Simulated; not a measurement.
A set of 12 reactions (group exchange), with CCSD(T)/CBS values in kJ/mol:

```csv
reaction,ΔE
`F[CH2][SnH2][Cl]` + `FBr` → `[Cl][SnH2][Br]` + `FCF`,-334.9
`[CH3][AlH][O]BN` + `N=C(O)CS` → `N=C(O)BN` + `[CH3][AlH][O]CS`,150.5
`O[SiH](O)[O][GeH3]` + `F[SiH3]` → `F[SiH2][GeH3]` + `O[SiH](O)O`,26.9
`COCSC` + `NBF` → `CSCB(N)F` + CH₃OH,-68.3
`C[Se][Zr]([F])([F])[N](C)C` + `NCF` → `C[Se]CN` + `C[N](C)[Zr]([F])([F])[F]`,-90.3
`C[SiH](O)[SiH](O)O` + `COC(C)=N` → `CO[SiH](O)[SiH](O)O` + `CC(C)=N`,-68.2
`C[SiH]1C=N1` + `N=C(Br)C=O` → `Br[SiH]1C=N1` + `CC(=N)C=O`,-101.8
`[OH][GeH]([F])[GeH3]` + `CC(C)CCl` → `[OH][GeH]([F])[CH2]Cl` + `C[CH](C)[GeH3]`,34.8
`C=CN[SiH3]` + `C[CH2][Zn][Cl]` → `[SiH3][Zn][Cl]` + `C=CNCC`,51.7
`C=CCOC(F)(F)F` + `[Cl][InH2]` → `C=C[CH2][InH][Cl]` + `OC(F)(F)F`,-76.9
`FC[SiH](F)[AlH2]` + `CCl` → `FCCCl` + `F[SiH2][AlH2]`,3.8
`CSCB(N)F` + `C[SiH2]F` → `C[SiH2]B(N)F` + `CSCF`,253.9
```

Program: an electronic-structure code. Geometries: PBE0-D4/def2-TZVP. ΔE: electronic, gas phase. CCSD(T)/CBS adds triple-zeta CCSD(T) − MP2 to the extrapolated MP2 energy (def2 sets, frozen cores). This one scheme is used for every species. Functionals use def2-TZVPP. B3LYP here is the variant with VWN-RPA as its local correlation; programs differ in this. def2 core potentials past Kr. For Br, Ge, In, Se, Sn, Zr outer-core shells are correlated without core-valence functions, which leaves a few kJ/mol of doubt a bond. Scalar relativity is left out up to krypton. Each species was taken in one conformer, which may not be the lowest. Close contacts that the SMILES don't draw, and that count in the energies: S···Al 2.56 Å in `[CH3][AlH][O]CS`.

Question: Give the mean, mean absolute and largest difference (level minus CCSD(T)/CBS, kJ/mol) for: PBE-D4, r2SCAN-D4, PBE0-D4, B3LYP-D4, ωB97X-V, PBE, B3LYP, SCS-MP2/def2-TZVPP, CCSD(T)/def2-TZVPP, MP2/def2-QZVPP, SCS-MP2/def2-QZVPP, HF/CBS(def2), MP2/CBS(def2), CCSD/CBS(def2). (An estimate is asked.)

Answer: Computed: 
```
             level  mean  mean absolute  largest
            PBE-D4  -0.3           14.8    -32.8
         r2SCAN-D4   0.9            7.1     13.6
           PBE0-D4  -1.2            8.3    -19.4
          B3LYP-D4   3.2            6.7    -13.3
           ωB97X-V   1.6            6.4     18.3
               PBE  -0.6           14.9    -34.1
             B3LYP   2.9            7.5    -15.4
SCS-MP2/def2-TZVPP   3.0            4.9     16.5
CCSD(T)/def2-TZVPP   1.8            3.2      5.6
    MP2/def2-QZVPP   1.0            6.1     14.2
SCS-MP2/def2-QZVPP   2.2            5.0     14.2
      HF/CBS(def2)   2.7           15.4    -39.1
     MP2/CBS(def2)   0.0            6.3     15.3
    CCSD/CBS(def2)  -0.3            2.7      6.8
```

The largest T1 diagnostic in the set is 0.016, for `C[N](C)[Zr]([F])([F])[F]` (customary mark 0.02).

CCSD(T)/CBS is a level of theory with its own doubt, and the functionals carry their triple-zeta basis error, so these figures describe this set and don't rank the functionals.

Wall times of runs on species here (2 to 17 atoms): PBE-D4/def2-TZVPP single point (47 runs), 0.45 to 9.5 s each on 2 to 4 threads, plus one NVIDIA H100 GPU for 7 of the runs; B3LYP-D4/def2-TZVPP single point (47 runs), 0.55 to 15 s each on 2 to 4 threads, plus one NVIDIA H100 GPU for 7 of the runs; wB97X-V/def2-TZVPP single point (47 runs), 1.1 to 26 s each on 2 to 4 threads, plus one NVIDIA H100 GPU for 7 of the runs; MP2/def2-QZVPP single point (36 runs), 3.4 to 62 s each on 2 to 4 threads, plus one NVIDIA H100 GPU for 9 of the runs; PBE0-D4/def2-TZVP relaxation (47 runs), 2.4 s to 3.6 min each on 2 to 4 threads, plus one NVIDIA H100 GPU for 9 of the runs; PBE0-D4/def2-TZVP vibrational analysis (33 runs), 5.5 s to 12 min each on 2 to 4 threads, plus one NVIDIA H100 GPU for 2 of the runs. They ran on various AMD EPYC, Arm Neoverse and Intel Xeon processors (where recorded). Some hosts and some GPUs were shared, so the times are rough. The program was a development build.
